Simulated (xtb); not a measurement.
Al2Br6, singlet, from a rough starting geometry (GFN-xTB shapes and energies of metal compounds can be far from the true ones); GFN2-xTB (xtb 6.7.1).

The xtb input:
```
$ xtb mol.xyz --gfn 2 --opt vtight --json

# file mol.xyz
8

Al     1.75787614    -0.03097992     0.00323689
Al    -1.70631021     0.05406542     0.02589403
Br    -0.01260583     1.72962836    -0.00690746
Br     2.70692083     0.00804214     1.95708429
Br     2.68118167    -0.05721778    -2.10137043
Br     0.01462276    -1.74534543     0.00088625
Br    -2.63774934     0.02830993     1.99565591
Br    -2.66640994    -0.06260919    -2.02344190
```

It wrote (shortened):

```
   ID    Z sym.   atoms
    1   13 Al     1, 2
    2   35 Br     3-8

           -------------------------------------------------
          |                Calculation Setup                |
           -------------------------------------------------

           -------------------------------------------------
          |                 G F N 2 - x T B                 |
           -------------------------------------------------

          ...................................................
          :                      SETUP                      :
          :.................................................:
          :  # basis functions                  80          :
          :  # atomic orbitals                  72          :
          :  # shells                           24          :
          :  # electrons                        48          :
          :  max. iterations                   250          :
          :  Hamiltonian                  GFN2-xTB          :
          :  restarted?                      false          :
          :  GBSA solvation                  false          :
          :  PC potential                    false          :
          :  electronic temp.          300.0000000     K    :
          :  accuracy                    1.0000000          :
          :  -> integral cutoff          0.2500000E+02      :
          :  -> integral neglect         0.1000000E-07      :
          :  -> SCF convergence          0.1000000E-05 Eh   :
          :  -> wf. convergence          0.1000000E-03 e    :
          :  Broyden damping             0.4000000          :
          :  net charge                          0          :
          :  unpaired electrons                  0          :
          ...................................................

 iter      E             dE          RMSdq      gap      omega  full diag
   1    -26.9064002 -0.269064E+02  0.161E+01    6.58       0.0  T
   2    -27.0862206 -0.179820E+00  0.130E+01    5.77       1.0  T
   3    -27.0858944  0.326218E-03  0.383E+00    6.41       1.0  T
   4    -27.1174795 -0.315851E-01  0.429E+00    5.80       1.0  T
   5    -27.1280165 -0.105370E-01  0.114E+00    5.97       1.0  T
   6    -27.1287514 -0.734876E-03  0.846E-01    6.00       1.0  T
   7    -27.1264531  0.229827E-02  0.873E-01    5.94       1.0  T
   8    -27.1287534 -0.230030E-02  0.254E-01    6.04       1.0  T
   9    -27.1288527 -0.992205E-04  0.101E-01    6.03       1.0  T
  10    -27.1287932  0.594281E-04  0.142E-01    6.01       1.0  T
  11    -27.1288579 -0.646612E-04  0.581E-02    6.03       1.0  T
  12    -27.1288338  0.240403E-04  0.936E-02    6.02       1.0  T
  13    -27.1288579 -0.241031E-04  0.410E-02    6.03       1.0  T
  14    -27.1288616 -0.368359E-05  0.916E-03    6.03       3.9  T
  15    -27.1288617 -0.849275E-07  0.924E-03    6.03       3.8  T
  16    -27.1288614  0.341098E-06  0.122E-02    6.03       2.9  T
  17    -27.1288618 -0.471863E-06  0.294E-03    6.03      12.0  T
  18    -27.1288618  0.682432E-07  0.491E-03    6.03       7.2  T
  19    -27.1288619 -0.820509E-07  0.107E-03    6.03      33.1  T
  20    -27.1288619 -0.457324E-08  0.267E-04    6.03     132.5  T
  21    -27.1288619 -0.406501E-10  0.212E-04    6.03     166.7  T

   *** convergence criteria satisfied after 21 iterations ***

         :::::::::::::::::::::::::::::::::::::::::::::::::::::
         ::                     SUMMARY                     ::
         :::::::::::::::::::::::::::::::::::::::::::::::::::::
         :: total energy             -27.057094679426 Eh    ::
         :: gradient norm              0.063598839228 Eh/a0 ::
         :: HOMO-LUMO gap              6.030381430680 eV    ::
         ::.................................................::
         :: SCC energy               -27.128825042905 Eh    ::
         :: -> isotropic ES            0.093134575662 Eh    ::
         :: -> anisotropic ES          0.012865326166 Eh    ::
         :: -> anisotropic XC         -0.021788801127 Eh    ::
         :: -> dispersion             -0.015855302739 Eh    ::
         :: repulsion energy           0.071730363479 Eh    ::
         :: add. restraining           0.000000000000 Eh    ::
         :: total charge              -0.000000000000 e     ::
         :::::::::::::::::::::::::::::::::::::::::::::::::::::

      -----------------------------------------------------------
     |                   =====================                   |
     |                        A N C O P T                        |
     |                   =====================                   |
     |               Approximate Normal Coordinate               |
     |                Rational Function Optimizer                |
      -----------------------------------------------------------
      -----------------------------------------------------------
     |                   =====================                   |
     |                        A N C O P T                        |
     |                   =====================                   |
     |               Approximate Normal Coordinate               |
     |                Rational Function Optimizer                |
      -----------------------------------------------------------

          ...................................................
          :                      SETUP                      :
          :.................................................:
          :   optimization level         verytight          :
          :   max. optcycles                   200          :
          :   ANC micro-cycles                  20          :
          :   degrees of freedom                18          :
          :.................................................:
          :   RF solver                   davidson          :
          :   write xtbopt.log                true          :
          :   linear?                        false          :
[...]
 * total energy  :   -27.0566627 Eh     change        0.4319866E-03 Eh
 * total energy  :   -27.0607302 Eh     change       -0.4067473E-02 Eh
 * total energy  :   -27.0608708 Eh     change       -0.1406769E-03 Eh
 * total energy  :   -27.0618018 Eh     change       -0.9310061E-03 Eh
 * total energy  :   -27.0617560 Eh     change        0.4586613E-04 Eh
 * total energy  :   -27.0618424 Eh     change       -0.8643378E-04 Eh
 * total energy  :   -27.0618368 Eh     change        0.5591632E-05 Eh
 * total energy  :   -27.0618450 Eh     change       -0.8134333E-05 Eh
 * total energy  :   -27.0618451 Eh     change       -0.1882471E-06 Eh
 * total energy  :   -27.0618459 Eh     change       -0.7160379E-06 Eh
 * total energy  :   -27.0618462 Eh     change       -0.3207534E-06 Eh
 * total energy  :   -27.0618463 Eh     change       -0.1498682E-06 Eh
 * total energy  :   -27.0618463 Eh     change       -0.5358800E-08 Eh
   *** GEOMETRY OPTIMIZATION CONVERGED AFTER 14 ITERATIONS ***
[...]
         ::                     SUMMARY                     ::
         :::::::::::::::::::::::::::::::::::::::::::::::::::::
         :: total energy             -27.061846339593 Eh    ::
         :: gradient norm              0.000125180073 Eh/a0 ::
         :: HOMO-LUMO gap              6.159194581411 eV    ::
         ::.................................................::
         :: SCC energy               -27.124478543012 Eh    ::
         :: -> isotropic ES            0.091375438494 Eh    ::
         :: -> anisotropic ES          0.012457616848 Eh    ::
         :: -> anisotropic XC         -0.021186038742 Eh    ::
         :: -> dispersion             -0.015773319839 Eh    ::
         :: repulsion energy           0.062632203419 Eh    ::
         :: add. restraining           0.000000000000 Eh    ::
         :: total charge               0.000000000000 e     ::
         :::::::::::::::::::::::::::::::::::::::::::::::::::::

           -------------------------------------------------
          |                Property Printout                |
           -------------------------------------------------

    * Orbital Energies and Occupations

         #    Occupation            Energy/Eh            Energy/eV
      -------------------------------------------------------------
         1        2.0000           -0.9032770             -24.5794
       ...           ...                  ...                  ...
        12        2.0000           -0.4935236             -13.4295
        13        2.0000           -0.4927601             -13.4087
        14        2.0000           -0.4861212             -13.2280
        15        2.0000           -0.4750913             -12.9279
        16        2.0000           -0.4740860             -12.9005
        17        2.0000           -0.4718132             -12.8387
        18        2.0000           -0.4713226             -12.8253
        19        2.0000           -0.4705813             -12.8052
        20        2.0000           -0.4650040             -12.6534
        21        2.0000           -0.4643853             -12.6366
        22        2.0000           -0.4643414             -12.6354
        23        2.0000           -0.4629691             -12.5980
        24        2.0000           -0.4612066             -12.5501 (HOMO)
        25                         -0.2348604              -6.3909 (LUMO)
        26                         -0.2345512              -6.3825
        27                         -0.2084159              -5.6713
        28                         -0.1891729              -5.1477
        29                         -0.1830421              -4.9808
        30                         -0.1783644              -4.8535
        31                         -0.1463914              -3.9835
        32                         -0.1342782              -3.6539
        33                         -0.1284302              -3.4948
        34                         -0.1012046              -2.7539
        35                         -0.0958346              -2.6078
       ...                                ...                  ...
        72                          2.3350871              63.5410
      -------------------------------------------------------------
                  HL-Gap            0.2263462 Eh            6.1592 eV
             Fermi-level           -0.3480335 Eh           -9.4705 eV

     #   Z          covCN         q      C6AA      α(0)
     1  13 Al       3.177     0.425    92.133    19.560
     2  13 Al       3.177     0.425    92.133    19.560
     3  35 Br       1.616    -0.100   187.814    22.097
     4  35 Br       0.802    -0.162   189.167    22.175
     5  35 Br       0.802    -0.162   189.162    22.174
     6  35 Br       1.616    -0.100   187.812    22.097
     7  35 Br       0.802    -0.162   189.167    22.175
     8  35 Br       0.802    -0.162   189.165    22.175

 Mol. C6AA /au·bohr⁶  :      10216.262802
 Mol. C8AA /au·bohr⁸  :     702621.883569
 Mol. α(0) /au        :        172.011123

Wiberg/Mayer (AO) data.
largest (>0.10) Wiberg bond orders for each atom

 ---------------------------------------------------------------------------
     #   Z sym  total        # sym  WBO       # sym  WBO       # sym  WBO
 ---------------------------------------------------------------------------
     1  13 Al   3.969 --     5 Br   1.271     4 Br   1.271     3 Br   0.642
                             6 Br   0.642     2 Al   0.122
     2  13 Al   3.969 --     7 Br   1.271     8 Br   1.271     6 Br   0.642
                             3 Br   0.642     1 Al   0.122
     3  35 Br   1.476 --     2 Al   0.642     1 Al   0.642
     4  35 Br   1.418 --     1 Al   1.271
     5  35 Br   1.418 --     1 Al   1.271
     6  35 Br   1.476 --     2 Al   0.642     1 Al   0.642
     7  35 Br   1.418 --     2 Al   1.271
     8  35 Br   1.418 --     2 Al   1.271
 ---------------------------------------------------------------------------

Topologies differ in total number of bonds
Writing topology from bond orders to xtbtopo.mol

molecular dipole:
                 x           y           z       tot (Debye)
 q only:        0.001      -0.000       0.001
   full:        0.000      -0.000      -0.001       0.002
molecular quadrupole (traceless):
                xx          xy          yy          xz          yz          zz
 q only:       -1.383       0.025       6.254      -0.036      -0.157      -4.871
  q+dip:        1.107       0.030      10.192      -0.116      -0.304     -11.299
   full:        4.938       0.024      12.627      -0.209      -0.426     -17.565

optimized geometry written to: xtbopt.xyz

           -------------------------------------------------
          | TOTAL ENERGY              -27.061846339593 Eh   |
          | GRADIENT NORM               0.000125180073 Eh/α |
          | HOMO-LUMO GAP               6.159194581411 eV   |
           -------------------------------------------------

normal termination of xtb
```
